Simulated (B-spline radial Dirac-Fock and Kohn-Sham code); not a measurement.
The K-LL Auger spectrum of Fm²⁺

System: Fm²⁺, configuration [Rn] 5f12, inside a Watson sphere of charge -2 and radius 2.4 Å (a model of the Madelung potential; inside it an electron's potential energy is raised by 12.0 eV).

Input of the calculation (task.json; shells as n, l, electrons):

```json
{"items": [{
  "Z": 100,
  "q": 2,
  "cfg": [[1, 0, 2], [2, 0, 2], [2, 1, 6], [3, 0, 2], [3, 1, 6], [3, 2, 10], [4, 0, 2], [4, 1, 6], [4, 2, 10], [4, 3, 14], [5, 0, 2], [5, 1, 6], [5, 2, 10], [5, 3, 12], [6, 0, 2], [6, 1, 6]],
  "A": 257,
  "rrms": 5.8852,
  "watson": [-2, 2.4],
  "do": ["binding", "quiet", "double"]
}]}
```

Command: `python xray_run.py task.json out`

These are calculated numbers from a B-spline atomic structure program; the model is Dirac-Fock ΔSCF + Breit + QED. The two-hole levels come from diagonalising the Coulomb interaction among the jj configurations; intensities are independent-particle Coulomb rates. Kinetic energies are from the vacuum level. No correlation. Open outer shells are spectators and are not coupled to the holes. The rates lack the Breit term, which in heavy atoms raises K-L1L1 and K-L1L2. Labels follow the leading weight; the literature often keeps the label of the LS limit.

```
kinetic energy (eV)  J  leading jj holes (weight)  leading LS term (weight)  intensity (%)
            86364.6  0                L1L1 (1.00)                ¹S0 (1.00)           17.9
            87306.5  1                L1L2 (1.00)                ³P1 (0.65)           26.6
            87366.6  0                L1L2 (1.00)                ³P0 (1.00)            5.3
            88127.8  0                L2L2 (1.00)                ³P0 (0.66)            2.2
            93075.7  1                L1L3 (1.00)                ¹P1 (0.65)            9.6
            93198.9  2                L1L3 (1.00)                ³P2 (1.00)            3.2
            94010.9  2                L2L3 (1.00)                ¹D2 (0.67)           27.3
            94045.5  1                L2L3 (1.00)                ³P1 (1.00)            0.3
            99774.8  0                L3L3 (1.00)                ¹S0 (0.66)            0.6
            99847.5  2                L3L3 (1.00)                ³P2 (0.67)            7.0
```

The strongest line, by its leading LS label ¹D2, lies at 94010.9 eV. The mean weight of the leading component is 1.00 in jj and 0.80 in LS coupling, so jj labels describe these levels better.
